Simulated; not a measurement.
Saddle point of C3H11ClSi, closed shell (C₃H₁₀Si (C[SiH](C)C) + HCl → C₃H₉ClSi (C[Si](C)(C)Cl) + H₂; bonds formed: Si1–Cl7, H2–H6; bonds broken: Si1–H2, H6–Cl7), PBE0-D4/def2-TZVP structure:

```
16
angstrom
Si 0.1322 0.0315 0.0156
H 1.6315 -0.8767 -0.2522
C -0.5803 -1.6053 -0.5841
C -0.2752 1.2920 -1.2805
C -0.3703 0.2135 1.7901
H 1.9751 -0.1364 0.0187
Cl 2.1706 1.5458 0.6107
H -1.6734 -1.5290 -0.5919
H -0.3122 -2.4390 0.0698
H -0.2598 -1.8489 -1.6006
H -0.2683 2.2969 -0.8602
H 0.4726 1.2640 -2.0759
H -1.2512 1.0668 -1.7219
H -0.3562 1.2607 2.0899
H -1.3664 -0.2141 1.9388
H 0.3313 -0.3219 2.4338
```

Energies are electronic, without zero-point energy. Barriers and step energies count from the start structure reached by relaxing down the imaginary mode; all methods use the PBE0-D4 structures, on which another method's saddle can fall below an end. Program: an electronic-structure code. Basis: def2-TZVPP, with def2-QZVPP for the basis limit. Cores are frozen in the correlated methods. B3LYP uses VWN-RPA correlation. Extrapolation: Hartree–Fock as exp(−7.88 √X), correlation as X^−2.97.

```
      method  barrier (eV)  step energy (eV)
       SPW92         0.996            -0.759
      PBE-D4         1.207            -0.861
     BLYP-D4         1.335            -0.885
   r2SCAN-D4         1.271            -0.937
      B97M-V         1.421            -0.895
     PBE0-D4         1.335            -0.879
    B3LYP-D4             ?            -0.888
  r2SCAN0-D4         1.363            -0.933
    BHLYP-D4         1.576            -0.908
CAM-B3LYP-D4         1.519            -0.862
     wB97X-V         1.499            -0.906
     wB97M-V             ?            -0.932
      B2PLYP         1.522            -0.888
    PBE-QIDH         1.448            -0.917
  RPA on PBE             ?            -0.839
          HF         2.006            -0.891
         MP2         1.483            -0.969
        CCSD         1.677            -0.851
     CCSD(T)         1.584            -0.869
```

Task: Fill in the withheld barriers. (To be estimated.)

Result: By the calculation: wB97M-V 1.422; RPA on PBE 1.633; B3LYP-D4 1.435 eV. Each is the energy of the saddle less that of the start structure, by the same method.

For comparison, the barrier by CCSD(T) at an estimated basis limit (MP2 extrapolated from triple and quadruple zeta, plus CCSD(T) − MP2 in triple zeta) is 1.462 eV.

The T1 diagnostic stays at or below 0.011.

For scale, one of the runs: CCSD(T)/def2-TZVPP, 331 basis functions, launched by `dft run in.yaml --threads 8 --pin off --events-out ev --progress --plain --max-ram 19148MiB`. Time: 3.6 min of wall clock on 8 CPU threads of an Intel Xeon; the host was shared. Peak host memory: 14 GiB.
